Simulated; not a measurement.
Species: Lv I. Configuration: [Rn] 5f14 6d10 7s2 7p3 7d1 (a chosen configuration; the ground configuration is not known). Calculated with a radial shooting solver on a logarithmic mesh with Libxc functionals: scalar-relativistic Kohn-Sham, r2SCAN, spin-polarised, spherical densities, finite nucleus; open shells are filled with parallel spins first (spin-orbit coupling, left out, can overturn this in heavy ions); meta-GGA in the generalised Kohn-Sham scheme; Fermi nuclear charge, rms radius 6.12 fm (estimated from 0.836 A^(1/3) + 0.57 fm).

Radial electron density D(r) = 4 pi r^2 rho(r):

r (bohr),D(r) (e/bohr),spin D(r)
0.002112,148.0,-0.000654
0.003003,174.5,-0.000336
0.00427,188.4,0.000660
0.006071,182.8,0.00297
0.008702,162.6,0.00753
0.01237,155.2,0.0144
0.01759,188.5,0.0207
0.02502,239.3,0.0180
0.03557,233.7,0.00163
0.05058,194.4,-0.00227
0.07192,230.6,0.0284
0.1023,228.9,0.0139
0.1454,169.6,0.0115
0.2068,194.2,0.0500
0.294,112.7,0.00670
0.418,82.94,0.108
0.5944,67.80,-0.0129
0.8452,34.59,0.307
1.202,19.77,-0.120
1.709,8.722,0.594
2.449,3.173,1.54
3.483,1.015,0.888
4.952,0.2503,0.248
7.041,0.1219,0.122
10.01,0.07776,0.0778
14.24,0.02450,0.0245
20.24,0.002289,0.00229

D(r) has 5 maxima, at r = 0.00463, 0.0291, 0.0858, 0.202, 0.460 bohr, and minima at 0.0113, 0.0522, 0.145, 0.377 bohr, inside which lie 1.76, 10.45, 30.12, 62.66 electrons.

Cost: the calculation behind this took 0.34 s (wall time) on one thread (processor not recorded).
